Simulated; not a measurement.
`CC[O][Ge]([O]C)([O]C)[O]CC` → `CC[O][GeH]([O]C)[O]C` + `CC=O`  (β-hydride elimination)

Gas-phase electronic energies from the program, PBE0-D4/def2-TZVP geometries. CCSD(T)/CBS adds triple-zeta CCSD(T) − MP2 to the extrapolated MP2 energy (def2 sets, frozen cores). This one scheme is used for every species. Functionals use def2-TZVPP. HSE06 is defined as in plane-wave codes. For Ge outer-core shells are correlated without core-valence functions, which leaves a few kJ/mol of doubt a bond. Scalar relativity is left out up to krypton. Each species was taken in one conformer, which may not be the lowest.

Problem. Is it downhill or uphill in electronic energy at CCSD(T)/CBS, and by how much? (Best estimate.)

Solution. The calculation gave: Uphill: ΔE = +31.5 kcal/mol.

Problem. What do these levels give: r2SCAN-D4, r2SCAN0-D4, CAM-B3LYP-D4, ωB97M-V, B2PLYP, PBE-QIDH, PBE0, HSE06, BHLYP, MP2/def2-TZVPP, SCS-MP2/def2-QZVPP, CCSD/CBS(def2)? (An estimate is asked.)

Solution. The program gave: r2SCAN-D4 30.4, r2SCAN0-D4 32.7, CAM-B3LYP-D4 29.9, ωB97M-V 29.9, B2PLYP 26.4, PBE-QIDH 32.3, PBE0 27.7, HSE06 27.8, BHLYP 27.1, MP2/def2-TZVPP 32.8, SCS-MP2/def2-QZVPP 30.3, CCSD/CBS(def2) 31.1 kcal/mol.

Largest T1 diagnostic among the species: 0.014.

From r2SCAN to r2SCAN0 (25 % exact exchange), in def2-TZVPP and without D4, ΔE moves by +2.1 kcal/mol. At CCSD(T), def2-SVP lies −3.4 kcal/mol from the extrapolated value and def2-TZVPP −0.4 kcal/mol. In def2-TZVPP, CCSD(T) changes the Hartree–Fock value by +7.4 kcal/mol (the triples alone add +0.4 kcal/mol) and MP2 changes it by +9.1 kcal/mol.

Wall times of runs on species here (7 to 27 atoms): PBE0-D4/def2-TZVPP single point (3 runs), 0.75 to 3.3 s each on 4 to 11 threads, plus one NVIDIA H100 GPU for 2 of the runs; CCSD(T)/def2-TZVPP single point (3 runs), 8.5 to 80 s each on 4 to 11 threads, plus one NVIDIA H100 GPU for 2 of the runs. The processor was Arm Neoverse V1 (where recorded). Some hosts and some GPUs were shared, and the program was a development build.
